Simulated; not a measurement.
Program: an electronic-structure code.

Input:

```yaml
crystal:
  periodic: [false, false, false]
  atoms:
    - { symbol: Zn, position_ang: [-0.245132, -0.195136, -0.37293] }
    - { symbol: C, position_ang: [1.226476, -1.447067, -0.53793] }
    - { symbol: O, position_ang: [-1.70235, 0.876018, -0.603953] }
    - { symbol: H, position_ang: [0.298413, 2.277555, 1.569449] }
    - { symbol: S, position_ang: [-0.485944, 1.273739, 2.017165] }
    - { symbol: H, position_ang: [1.646993, -1.68031, 0.452611] }
    - { symbol: H, position_ang: [2.036542, -1.033486, -1.159995] }
    - { symbol: H, position_ang: [0.901107, -2.392606, -1.00032] }
    - { symbol: H, position_ang: [-2.236732, 0.836694, -1.401569] }
    - { symbol: H, position_ang: [-1.439473, 1.4847, 1.037372] }
basis:
  gaussian: { orbitals: def2-SVP }
hamiltonian:
  xc: pbe0
neb:
  order_check: false
  images: 7
  f_tol: 0.05
  max_iterations: 8
  final_atoms:
    - { symbol: Zn, position_ang: [-1.43024069, 0.8420611, 0.10824912] }
    - { symbol: C, position_ang: [1.17834538, -1.02553251, -0.08364221] }
    - { symbol: O, position_ang: [-1.76699991, 0.10893335, -1.480025] }
    - { symbol: H, position_ang: [0.78859799, -0.77002093, 0.91355745] }
    - { symbol: S, position_ang: [-1.12981561, 1.6441768, 2.10414841] }
    - { symbol: H, position_ang: [2.04326249, -0.38664495, -0.30940841] }
    - { symbol: H, position_ang: [0.39965565, -0.88647482, -0.84899139] }
    - { symbol: H, position_ang: [1.49551081, -2.07693914, -0.07750307] }
    - { symbol: H, position_ang: [-1.77249314, 0.71854142, -2.22525802] }
    - { symbol: H, position_ang: [0.19407703, 1.83200068, 1.89877311] }
  initial_path: idpp
  relax_end_points: true
```

Command:

```bash
$ dft run input.yaml --threads 2 --pin off --max-ram 3072MiB --backend cpu --events-out ev --progress --plain --runs-dir out
```

Question: What does the program answer?

Answer: The program refused the input.

```
Error: invalid value for `basis.gaussian`: such a run doesn't read neb.relax_end_points; remove what it names
```

Time and hardware: the PBE0/def2-SVP path search behind this (10 atoms in its input) lasted 0.02 s of wall time on 2 threads of Arm Neoverse V2. The host was shared with other jobs. The program was a development build.
